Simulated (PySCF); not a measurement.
# Dipole moment and polarisability of `C=C(C#N)[C@@H]1[SiH2][C@@H]1C`

Compound: C₆H₉NSi.
Atom-mapped SMILES: `[CH2:1]=[C:2]([C:3]#[N:4])[C@@H:5]1[SiH2:6][C@@H:7]1[CH3:8]` (hydrogens: H9, H10 on C1; H11 on C5; H12, H13 on Si6; H14 on C7; H15, H16, H17 on C8)

Cartesian coordinates in Å at the GFN2-xTB level; atoms count from 1:
```xyz
17
C6H9NSi angstrom
C      1.8868    1.4770    0.9355
C      1.1269    0.6254    0.2343
C      1.3090    0.5868   -1.1699
N      1.4989    0.5485   -2.3009
C      0.1868   -0.3191    0.8450
Si    -0.1664   -2.0274    0.0592
C     -1.2496   -0.5058    0.2988
C     -1.7399    0.3727   -0.8273
H      2.5994    2.1271    0.4579
H      1.8132    1.5355    2.0083
H      0.2290   -0.2562    1.9288
H      0.4062   -2.2758   -1.2463
H     -0.3161   -3.1328    0.9877
H     -1.9730   -0.5413    1.1093
H     -1.7907    1.4138   -0.5039
H     -2.7388    0.0650   -1.1317
H     -1.0888    0.3188   -1.6950
```

Level: CAM-B3LYP/def2-SVPD (PySCF), static field, nuclei fixed, core orbitals frozen in the response. The polarisability tensor in these axes (au):

```
x    95.50  13.37   4.25
y    13.37 110.79   6.43
z     4.25   6.43 100.24
```

**Question.** Diagonalise the tensor; give its mean and Δα, where Δα² is half the sum of the squared differences of the eigenvalues.

**Answer.** Principal values 87.72, 97.45 and 121.35 au; mean 102.18 au = 15.14 Å³ = 16.85 × 10⁻⁴⁰ C²·m²/J; Δα = 29.98 au (29 % of the mean).

**Question.** What is the dipole moment, and where does it point?

**Answer.** (-1.15, -0.69, 3.49) D, 3.74 D in size, pointing from the negative to the positive side. Measured along this direction, the outermost atoms are N4 at the negative end and H11 and H14 at the positive end.

**Question.** What depolarisation ratio follows for Rayleigh scattering of linearly polarised light, taking the static tensor?

**Answer.** ρ = 3Δα²/(45ᾱ² + 4Δα²) = 2695.8/(469799 + 3594.4) = 0.00569.

**Question.** What are the principal values of the traceless quadrupole moment, Θ = ½Σq(3rr − r²1), about the centre of nuclear charge?

**Answer.** -11.75, 1.76, 9.99 D·Å. The values depend on the origin, since the dipole doesn't vanish. The electronic extent ⟨r²⟩ about the same centre is 1137 bohr², a root-mean-square distance of 2.20 Å for the 66 electrons.

**Question.** What would n − 1 = 2πNα be for an ideal gas of these molecules at 298.15 K and 1 atm, electronic part alone?

**Answer.** N = p/kT = 2.4615 × 10¹⁹ cm⁻³, so n − 1 = 2π × N × 15.14 × 10⁻²⁴ cm³ = 2342 × 10⁻⁶ at long wavelengths, for an ideal gas.

One conformer (not necessarily the lowest) at the GFN2-xTB geometry, without solvent, vibrations or thermal averaging.

The TDDFT CAM-B3LYP/def2-SVPD run behind this (17 atoms in its input) needed 1.7 min of wall time on one thread (processor not recorded).
